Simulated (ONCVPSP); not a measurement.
# Building the ONCV potential for Rn (BLYP, scalar-relativistic).

Input for ONCVPSP 4.0.1:

```
# ATOM AND REFERENCE CONFIGURATION
# atsym  z   nc   nv     iexc    psfile
  Rn 86.00   13    2  -106131      upf
#
#   n    l    f
    1    0    2.00
    2    0    2.00
    2    1    6.00
    3    0    2.00
    3    1    6.00
    3    2   10.00
    4    0    2.00
    4    1    6.00
    4    2   10.00
    4    3   14.00
    5    0    2.00
    5    1    6.00
    5    2   10.00
    6    0    2.00
    6    1    5.00
#
# PSEUDOPOTENTIAL AND OPTIMIZATION
# lmax
    2
#
#   l,   rc,      ep,       ncon, nbas, qcut
    0    0.95    0.00    3    8    8.90
    1    1.75    0.00    5    9    3.90
    2    1.70    0.23    3    8    4.90
#
# LOCAL POTENTIAL
# lloc, lpopt,  rc(5),   dvloc0
    4    2    0.65   -1.00
#
# VANDERBILT-KLEINMAN-BYLANDER PROJECTORs
# l, nproj, debl
    0    2    3.00
    1    1    0.50
    2    2    2.30
#
# MODEL CORE CHARGE
# icmod, fcfact, rcfact
    3    5.00    1.40
#
# LOG DERIVATIVE ANALYSIS
# epsh1, epsh2, depsh
   -3.00    5.00    0.02
#
# OUTPUT GRID
# rlmax, drl
    6.00    0.01
#
# TEST CONFIGURATIONS
# ncnf
    4
# nvcnf
#   n    l    f
    2
    6    0    2.00
    6    1    6.00
#
    2
    6    0    2.00
    6    1    4.00
#
    2
    6    0    2.00
    6    1    3.00
#
    2
    6    0    1.00
    6    1    6.00
#
```

Command:

```bash
oncvpsp.x < Rn.dat > Rn.out
```

The program printed (shortened: citation, most of the input echo, consistency checks and plot data are left out):

```
ONCVPSP  (Optimized Norm-Conservinng Vanderbilt PSeudopotential)
scalar-relativistic version 4.0.1

#   n    l    f        energy (Ha)
    1    0    2.00    -3.6260904E+03
    2    0    2.00    -6.6057201E+02
    2    1    6.00    -5.5993925E+02
    3    0    2.00    -1.6225307E+02
    3    1    6.00    -1.3381341E+02
    3    2   10.00    -1.0663119E+02
    4    0    2.00    -3.8929519E+01
    4    1    6.00    -2.9622866E+01
    4    2   10.00    -1.9420310E+01
    4    3   14.00    -8.2995123E+00
    5    0    2.00    -7.7493519E+00
    5    1    6.00    -5.0320030E+00
    5    2   10.00    -2.0353363E+00
    6    0    2.00    -1.1258662E+00
    6    1    5.00    -5.7957430E-01

Reference configufation results
  iterations    27
  all-electron total energy (Ha)   -2.35573103D+04

Begin loop to  construct optimized pseudo wave functions
and semi-local pseudopoentials for all angular momenta

   Wellstate for l =  0  n =  8
     eigenvalue =   1.8741
     asymptotic potential =   2.3741
     half-point radius =  3.3262

Calculating optimized projector #   1

 for l=   0

    Fraction of norm inside rc  0.069693
    Optimizing pswf for qcut=   8.89 a_B^-1,  ecut=  39.50 Ha
    Residual kinetic energy error=  1.69D-03 Ha
 ERROR pspot:  first pseudo wave function has node,          program will stop
 ERROR pspot: try changing psp parameters for this l
```

The run stopped because the optimised pseudo-wave of the first projector has a node, so the radial equation cannot be inverted for a potential.

The run took about 0.5 s on one core of a shared server CPU.
